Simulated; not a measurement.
Reactions of B$_{2}$FH$_{5}$Si (`FBB[SiH3]`).

Isolated molecules relaxed with PBE0-D4/def2-TZVP; ΔE leaves out vibrations. CCSD(T)/CBS adds triple-zeta CCSD(T) − MP2 to the extrapolated MP2 energy (def2 sets, frozen cores). This one scheme is used for every species. DFT in def2-TZVPP. For Ga, Se outer-core shells are correlated without core-valence functions, which leaves a few kJ/mol of doubt a bond. Scalar relativity is left out up to krypton. Each species was taken in one conformer, which may not be the lowest.

```tsv
reaction	r2SCAN-D4 (eV)	B2PLYP (eV)	CCSD(T)/CBS(def2) (eV)
`FBB[SiH3]` + `S[SiH2][GaH2]` → `FB[SiH2]S` + `[SiH3][BH][GaH2]`	0.34	0.34	0.30
`FBB[SiH3]` + `C[SeH]` → `C[Se]B[SiH3]` + `BF`	-1.27	-1.28	-1.34
`FBB[SiH3]` + H₂O → `OBB[SiH3]` + H–F	0.02	0.02	0.00
`FBB[SiH3]` + HCl → `FBBCl` + SiH₄	-1.04	-1.13	-1.07
`FBB[SiH3]` + `N=C=CN` → `N=C=CNB[SiH3]` + `BF`	-1.78	-1.84	-1.81
`FBB[SiH3]` + NH₃ → `NBBF` + SiH₄	-1.48	-1.60	-1.53
`FBB[SiH3]` + HCl → `[SiH3]BCl` + `BF`	-1.09	-1.16	-1.13
`FBB[SiH3]` + `N[SiH3]` → `[SiH3]BN[SiH3]` + `BF`	-1.51	-1.57	-1.58
```

Largest T1 diagnostic: 0.016, for `N=C=CNB[SiH3]`.

Wall times of runs on species here (2 to 13 atoms): PBE0-D4/def2-TZVPP single point (20 runs), 0.15 to 3.9 s each; PBE0-D4/def2-TZVP vibrational analysis (18 runs), 0.8 s to 3.3 min each. They ran on 2 to 4 threads of various AMD EPYC, Arm Neoverse and Intel Xeon processors (where recorded). Some hosts were shared, and the program was a development build.
